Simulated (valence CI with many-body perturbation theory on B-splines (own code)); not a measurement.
The numbers below are computed, except where a source is named.
Energy levels of Bk24+

Level of theory: valence CI with perturbative core correlation (CI+MBPT): five valence electrons over a frozen Dirac-Fock core [Xe] 4f14, a basis of 7 s, 7 p, 8 d, 6 f, 4 g, 1 h functions for each j, with the one-electron correlation potential Σ1 (screened to all orders), the two-electron term Σ2, the three-electron term Σ3, Breit, model QED; selected single and double excitations, second order for the rest, scaled by the run's own slope (own B-spline code, finite nucleus).

No measured levels were compared; by estimate terms of the open shell hold to 2 to 4 % of their energy, and close levels can change places. Among the levels kept, up to 320 cm⁻¹ of a level comes from second order outside the variational space, and about a tenth of that is noise between levels of different J, which matters for small intervals. Only levels of the ground parity were solved; by the run's estimate the other parity begins above the list, which can be wrong where configurations are misplaced.

Levels 1 to 32 of 32, with energies above the lowest level, (5d3/2^4 5d5/2) J=5/2. "Leading %" is the weight of the configuration and term that name the level; weights of strongly mixed levels are sums over their largest components and can fall short, so below about 35 % the name and the second component can differ from the true leading terms, or belong to a minority configuration. In the jj column 3d3/2^4 stands for four electrons in 3d with j = 3/2.

```
No.  Configuration  Term     J  E (eV)  Leading %               Leading jj      g
  1            5d5    4P   5/2   0.000         26     5d3/2^4 5d5/2 (95 %)  1.309
  2            5d5    6S   5/2  11.546         36   5d3/2^3 5d5/2^2 (92 %)  1.346
  3            5d5    4G   7/2  14.438         33   5d3/2^3 5d5/2^2 (99 %)  1.171
  4            5d5    4D   3/2  14.772         40   5d3/2^3 5d5/2^2 (98 %)  1.169
  5            5d5    2H  11/2  15.145         43   5d3/2^3 5d5/2^2 (98 %)  1.111
  6            5d5    2G   9/2  16.096         31   5d3/2^3 5d5/2^2 (97 %)  1.142
  7            5d5    2D   5/2  16.798         32   5d3/2^3 5d5/2^2 (94 %)  1.134
  8            5d5    4P   1/2  17.479         41   5d3/2^3 5d5/2^2 (92 %)  1.780
  9            5d5    2F   7/2  17.908         40   5d3/2^3 5d5/2^2 (97 %)  1.075
 10            5d5    2D   3/2  21.688         60   5d3/2^3 5d5/2^2 (90 %)  0.794
 11            5d5    6S   5/2  25.869         33   5d3/2^2 5d5/2^3 (91 %)  1.309
 12            5d5    4D   7/2  27.869         52   5d3/2^2 5d5/2^3 (99 %)  1.218
 13            5d5    2I  11/2  28.354         50   5d3/2^2 5d5/2^3 (98 %)  1.094
 14            5d5    4G   9/2  28.668         61   5d3/2^2 5d5/2^3 (97 %)  1.149
 15            5d5    4D   1/2  29.328         77   5d3/2^2 5d5/2^3 (97 %)  0.486
 16            5d5    2I  13/2  29.866        100  5d3/2^2 5d5/2^3 (100 %)  1.075
 17            5d5    4P   3/2  29.966         53   5d3/2^2 5d5/2^3 (97 %)  1.177
 18            5d5    2F   5/2  30.161         42   5d3/2^2 5d5/2^3 (97 %)  1.019
 19            5d5    2H   9/2  31.747         52   5d3/2^2 5d5/2^3 (99 %)  1.111
 20            5d5    2G   7/2  32.122         61   5d3/2^2 5d5/2^3 (99 %)  0.991
 21            5d5    4F   5/2  32.392         64   5d3/2^2 5d5/2^3 (98 %)  1.054
 22            5d5    2D   3/2  32.612         85   5d3/2^2 5d5/2^3 (90 %)  0.861
 23            5d5    4P   1/2  33.890         44   5d3/2^2 5d5/2^3 (86 %)  1.773
 24            5d5    2G   7/2  34.159         46   5d3/2^2 5d5/2^3 (96 %)  1.040
 25            5d5    2G   9/2  36.092         78   5d3/2^2 5d5/2^3 (97 %)  1.107
 26            5d5    2P   3/2  39.233         74   5d3/2^2 5d5/2^3 (97 %)  1.190
 27            5d5    2D   5/2  40.126         76   5d3/2^2 5d5/2^3 (90 %)  1.204
 28            5d5    4P   5/2  42.655         33     5d3/2 5d5/2^4 (93 %)  1.221
 29            5d5    2F   7/2  44.732         29     5d3/2 5d5/2^4 (99 %)  1.191
 30            5d5    2D   3/2  45.331         30     5d3/2 5d5/2^4 (97 %)  0.994
 31            5d5    2H  11/2  45.488         56     5d3/2 5d5/2^4 (99 %)  1.076
 32            5d5    2G   9/2  46.851         54     5d3/2 5d5/2^4 (96 %)  1.119
```

The ionisation energy to 5d4 3P_0 of the next ion comes out as 653.31 eV (NIST: 652 ± 4 eV (theoretical)). All 32 levels together are meant to be complete up to 47.312 eV.

The run behind this took 3.8 min on one thread of Arm Neoverse V1. The host was shared with other jobs.
